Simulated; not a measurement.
Values are calculated unless marked as measured or tabulated.
Mc, 115 electrons, occupied as [Rn] 5f14 6d10 7s2 7p2 6f1 (a chosen configuration; the ground configuration is not known). Code: a radial shooting solver on a logarithmic mesh with Libxc functionals. Model: scalar-relativistic Kohn-Sham, r2SCAN, spin-unpolarised, spherical densities, finite nucleus; meta-GGA in the generalised Kohn-Sham scheme; Fermi nuclear charge, rms radius 6.1 fm (estimated from 0.836 A^(1/3) + 0.57 fm).

Local quantities along the radius. ELF = 1/(1 + alpha^2) is the electron localisation function; alpha = (tau - tau_W)/tau_unif compares the Pauli kinetic energy density with that of the uniform gas; -r V(r) is the screened charge that the Kohn-Sham potential presents (atomic units); r v_xc is r times the local exchange-correlation potential (hartree bohr, multiplicative part alone); 4 pi r^2 rho is in e/bohr. tau is taken from the large components.

r (bohr),ELF,alpha,-r V(r),r v_xc,4 pi r^2 rho
0.0007646,1.000,0.01378,114.3,-0.2226,63.01
0.001114,1.000,0.01948,114.0,-0.2685,88.73
0.001609,0.999,0.02930,113.5,-0.3240,118.9
0.002343,0.998,0.04894,112.8,-0.3908,151.1
0.003413,0.991,0.09309,111.8,-0.4668,176.9
0.004971,0.958,0.2081,110.5,-0.5540,185.8
0.007182,0.784,0.5249,108.7,-0.6111,173.0
0.01046,0.409,1.202,106.1,-0.5317,153.8
0.01523,0.379,1.281,102.8,-0.6829,165.9
0.02201,0.672,0.6980,98.55,-0.9220,218.5
0.03206,0.735,0.6005,92.90,-1.064,241.6
0.04669,0.404,1.214,85.69,-1.009,198.1
0.06746,0.496,1.008,77.37,-1.269,215.2
0.09825,0.676,0.6930,67.41,-1.540,234.9
0.1431,0.340,1.393,55.99,-1.245,167.5
0.2084,0.682,0.6835,44.80,-1.874,191.4
0.3011,0.419,1.178,33.77,-1.492,108.2
0.4386,0.550,0.9051,24.04,-1.760,81.82
0.6388,0.549,0.9068,15.49,-1.716,59.82
0.9229,0.465,1.072,9.450,-1.548,29.96
1.344,0.566,0.8757,5.449,-1.456,15.87
1.958,0.461,1.082,3.143,-1.193,6.055
2.829,0.340,1.392,2.004,-0.8970,1.795
4.12,0.184,2.102,1.326,-0.5379,0.3766
6,0.003,17.25,0.9290,-0.2947,0.03832
8.739,0.001,43.20,0.8713,-0.4011,0.01927
12.63,0.004,15.03,0.7431,-0.4723,0.05161
18.39,0.010,9.768,0.6934,-0.6083,0.06761
26.78,0.004,16.74,0.5260,-0.5189,0.02070
38.7,0.000,157.3,0.1314,-0.1313,0.0004973

On this mesh the ELF has minima near r = 0.013, 0.056, 0.14, 0.36, 0.77 bohr, which separate the shells, and maxima near 0.027 (0.75), 0.098 (0.68), 0.21 (0.68), 0.53 (0.65), 1.3 (0.57).

The calculation behind this needed 0.74 s on one thread (processor not recorded).
